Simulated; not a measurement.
One change: `B[SiH2]CCl` becomes `O[SiH2][SiH2]CCl`.

PBE0-D4/def2-TZVP geometries, multiplicity 1. Each molecule was computed in one conformer, which needn't be the lowest.

```
                                      property  `B[SiH2]CCl`
             HOMO energy (PBE/def2-TZVPP) / eV         -6.55
           LUMO energy (B3LYP/def2-TZVPP) / eV         -1.16
            HOMO energy (PBE0/def2-TZVPP) / eV         -7.75
size of the dipole moment (PBE/def2-TZVPP) / D          2.26
         HOMO energy (ωB97M-V/def2-TZVPP) / eV         -9.92
         LUMO energy (ωB97M-V/def2-TZVPP) / eV          0.90
```

Task: What does the change do to each property? (Estimate.)

Result: Computed: 
```csv
property,`O[SiH2][SiH2]CCl`,shift
HOMO energy (PBE/def2-TZVPP) / eV,-6.51,0.04
LUMO energy (B3LYP/def2-TZVPP) / eV,-0.88,0.28
HOMO energy (PBE0/def2-TZVPP) / eV,-7.77,-0.02
size of the dipole moment (PBE/def2-TZVPP) / D,1.44,-0.82
HOMO energy (ωB97M-V/def2-TZVPP) / eV,-9.86,0.06
LUMO energy (ωB97M-V/def2-TZVPP) / eV,0.98,0.08
```

The zero-point energy changes by 27.0 kJ/mol with +6 modes. Dipoles are sizes alone; their direction can turn.

B3LYP here is the variant with VWN-RPA as its local correlation; programs differ in this.

Positive LUMOs are unbound, so they and the gaps depend on the basis.

Wall-clock times of runs on species here (10 to 12 atoms): PBE0-D4/def2-TZVPP single point (2 runs), 4.1 to 4.6 s each; PBE0-D4/def2-TZVP vibrational analysis (2 runs), 2.4 to 2.9 min each. They ran on 2 to 4 threads of Arm Neoverse V1 or Arm Neoverse V2 (where recorded). Some hosts were shared, so the times are rough. The program was a development build.
